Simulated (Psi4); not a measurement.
C$_{3}$H$_{5}$, charge +1, singlet, at a GFN2-xTB geometry (a state made from the parent by changing its charge), atoms displaced at random by about 0.03 Å a coordinate; PBE0/cc-pVDZ, gradient (Psi4 1.11).

Psi4 was given this input:
```
memory 2 GB

molecule mol {
1 1
C     1.295513   -0.078391    0.216375
C     0.098473    0.004149    0.030061
C    -1.281791    0.080268   -0.219424
H     1.866235   -0.996633    0.539662
H     2.031339    0.714989    0.195561
H    -1.562779    1.154702   -0.228986
H    -1.546922   -0.328101   -1.193431
H    -1.851414   -0.335628    0.616907
symmetry c1
no_reorient
no_com
}

set {
  basis cc-pvdz
  reference rks
}

gradient('pbe0')
print_variables()
```

**Question.** What does Psi4 print? Leave out banner, timings and long lists.

**Answer.** 
```
gradient() will perform analytic gradient computation.

   => Loading Basis Set <=

    Name: CC-PVDZ
    Role: ORBITAL
    Keyword: BASIS

         ---------------------------------------------------------
                                   SCF
               by Justin Turney, Rob Parrish, Andy Simmonett
                          and Daniel G. A. Smith
                              RKS Reference
         ---------------------------------------------------------

  ==> Geometry <==

    Molecular point group: c1
    Full point group: C1

    Geometry (in Angstrom), charge = 1, multiplicity = 1:

       Center              X                  Y                   Z               Mass
    ------------   -----------------  -----------------  -----------------  -----------------
         C            1.295513000000    -0.078391000000     0.216375000000    12.000000000000
         C            0.098473000000     0.004149000000     0.030061000000    12.000000000000
         C           -1.281791000000     0.080268000000    -0.219424000000    12.000000000000
         H            1.866235000000    -0.996633000000     0.539662000000     1.007825032230
         H            2.031339000000     0.714989000000     0.195561000000     1.007825032230
         H           -1.562779000000     1.154702000000    -0.228986000000     1.007825032230
         H           -1.546922000000    -0.328101000000    -1.193431000000     1.007825032230
         H           -1.851414000000    -0.335628000000     0.616907000000     1.007825032230

  Running in c1 symmetry.

  Rotational constants: A =      3.53958  B =      0.28331  C =      0.27705 [cm^-1]
  Rotational constants: A = 106114.05163  B =   8493.41656  C =   8305.62141 [MHz]
  Nuclear repulsion =   65.504348921738497

  Charge       = 1
  Multiplicity = 1
  Electrons    = 22
  Nalpha       = 11
  Nbeta        = 11

  ==> Algorithm <==

  SCF Algorithm Type is DF.
  DIIS enabled.
  MOM disabled.
  Fractional occupation disabled.
  Guess Type is SAD.
  Energy threshold   = 1.00e-08
  Density threshold  = 1.00e-08
  Integral threshold = 1.00e-12

  ==> Primary Basis <==

  Basis Set: CC-PVDZ
    Blend: CC-PVDZ
    Number of shells: 33
    Number of basis functions: 67
    Number of Cartesian functions: 70
    Spherical Harmonics?: true
    Max angular momentum: 2

  ==> DFT Potential <==

   => LibXC <=

    Version 7.1.2
[...]
  @DF-RKS Final Energy:  -116.79791614360900
    Total Energy =                       -116.7979161436090010
[...]
    Max angular momentum: 3

  ==> DFT Potential <==

   => LibXC <=

    Version 7.1.2
    S. Lehtola, C. Steigemann, M. J. T. Oliveira, and M. A. L. Marques,  SoftwareX 7, 1–5 (2018) (10.1016/j.softx.2017.11.002)

   => Composite Functional: PBE0 <=

    PBE0 Hyb-GGA Exchange-Correlation Functional

    C. Adamo and V. Barone,  J. Chem. Phys. 110, 6158 (1999) (10.1063/1.478522)
    M. Ernzerhof and G. E. Scuseria,  J. Chem. Phys. 110, 5029 (1999) (10.1063/1.478401)

    Deriv               =              1
    GGA                 =           TRUE
    Meta                =          FALSE

    Exchange Hybrid     =           TRUE
    MP2 Hybrid          =          FALSE

   => Exchange Functionals <=

    0.7500   Perdew, Burke & Ernzerhof

   => Exact (HF) Exchange <=

    0.2500               HF

   => Correlation Functionals <=

    1.0000   Perdew, Burke & Ernzerhof

   => LibXC Density Thresholds  <==

    XC_HYB_GGA_XC_PBEH:  1.00E-15

   => Molecular Quadrature <=

    Radial Scheme          =       TREUTLER
    Pruning Scheme         =           NONE
    Nuclear Scheme         =       TREUTLER

    Blocking Scheme        =         OCTREE
    BS radius alpha        =              1
    Pruning alpha          =              1
    Radial Points          =             75
    Spherical Points       =            302
    Total Points           =         172721
    Total Blocks           =           1330
    Max Points             =            256
    Max Functions          =             67
    Weights Tolerance      =       1.00E-15

  -Total Gradient:
     Atom            X                  Y                   Z
    ------   -----------------  -----------------  -----------------
       1       -0.106521315120     0.026601429165    -0.026116801250
       2        0.092486920171    -0.005889381503     0.015556268041
       3       -0.002665630845    -0.002947546305     0.001729233572
       4        0.015416902351    -0.004468521802     0.005496012091
       5       -0.003638667068    -0.017792681454     0.004169459980
       6       -0.002507010033    -0.003689117441    -0.001475794594
       7        0.003267960827     0.004610430138     0.006018480944
       8        0.004156352805     0.003574418086    -0.005379091786

  Variable Map:
  ----------------------------------------------------------------------------
[...]
  Array Variable Map:
  ----------------------------------------------------------------------------
[...]
[...]
```
